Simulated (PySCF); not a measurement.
B(F)(Cl)2(NH3) (BCl₂FH₃N), SMILES FB(Cl)Cl.N (of its parts, which are bonded in the computed structure), neutral, multiplicity 1.

Coordinates come from a TPSSh-D3(BJ)/def2-SVP optimisation.

Level of theory: PBE/def2-TZVP in PySCF.

Gas-phase values at a fixed geometry.

```
Property                                                                                                        Result
---------------------------------------------------------------------------------------------  -----------------------
total energy                                                                                       -1101.35379 hartree
point group                                                                                                         Cs
highest occupied level                                                                                        -6.73 eV
lowest empty level                                                                                            -1.14 eV
orbital gap                                                                                                    5.59 eV
dipole moment                                                                                                   6.14 D
quadrupole, principal values (traceless, Buckingham form, about the centre of nuclear charge)  -7.56, -6.08, 13.65 D·Å
mean static polarisability                                                                        50.7 bohr³ (7.51 Å³)
polarisability, principal values                                                                43.4, 50.8, 58.0 bohr³
```
